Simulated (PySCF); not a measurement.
# [Ce(MeCN)]3+ at several levels of theory

Computed with PySCF 2.14.0 (density fitting, no spin-orbit coupling) at the geometry relaxed with PBE0:

```xyz
7
[Ce(MeCN)]3+ (singlet in the valence; each metal's 4f electrons, 1 of them, lie in its core potential, out of spins and levels)
Ce    0.0000    0.0000   -0.5816
N     0.0000    0.0000    1.6719
C     0.0000    0.0000    2.8578
C    -0.0001    0.0000    4.2613
H    -1.0482    0.0000    4.6409
H     0.5240   -0.9077    4.6409
H     0.5240    0.9077    4.6409
```

```json
{"level": "PBE0", "basis": "Ce lcecp-1-SVP with ECP47, N def2-SVP, C def2-SVP, H def2-SVP", "state": "singlet", "HOMO (eV)": "-23.79", "gap (eV)": "5.58", "charge on Ce1 (e)": "2.42", "population of f-type functions on Ce1 (polarisation alone where 4f lies in the core)": "0.03", "dipole about the centre of mass (D)": "3.99", "largest force component (eV/Å)": "0.01"}
{"level": "M06-L", "basis": "the same", "state": "singlet", "HOMO (eV)": "-22.65", "gap (eV)": "4.13", "charge on Ce1 (e)": "2.45", "population of f-type functions on Ce1 (polarisation alone where 4f lies in the core)": "0.03", "dipole about the centre of mass (D)": "3.99", "largest force component (eV/Å)": "0.68"}
{"level": "PBE0", "basis": "Ce lcecp-1-TZVP with ECP47, N def2-TZVP, C def2-TZVP, H def2-TZVP", "state": "singlet", "HOMO (eV)": "-23.76", "gap (eV)": "5.61", "charge on Ce1 (e)": "2.50", "population of f-type functions on Ce1 (polarisation alone where 4f lies in the core)": "0.03", "dipole about the centre of mass (D)": "4.08", "largest force component (eV/Å)": "0.77"}
```

In the lcecp rows the 4f levels are missing from HOMO and gap, and the state counts the valence alone.

Charges are Mulliken's, which hang on the basis. The relaxation used the grid (50, 194), these runs (75, 302) or, all-electron (x2c bases, spin-free X2C Hamiltonian), (99, 590).

What does HF with Ce lcecp-1-SVP with ECP47, N def2-SVP, C def2-SVP, H def2-SVP give here?

state singlet, HOMO (eV) -26.78, gap (eV) 12.12, charge on Ce1 (e) 2.59, population of f-type functions on Ce1 (polarisation alone where 4f lies in the core) 0.03, dipole about the centre of mass (D) 2.36, largest force component (eV/Å) 4.22. Time: 1.5 s on 2 threads of Arm Neoverse V2, on a shared host, from an already converged density.

In the first row's basis the gap widens with exact exchange: 4.1 eV for M06-L (none); 5.6 eV for PBE0 (a fixed share); 12.1 eV for Hartree–Fock (rising or full at long range).

An lcecp potential fixes the number of 4f electrons, so in runs with it no electron can move into or out of that shell.
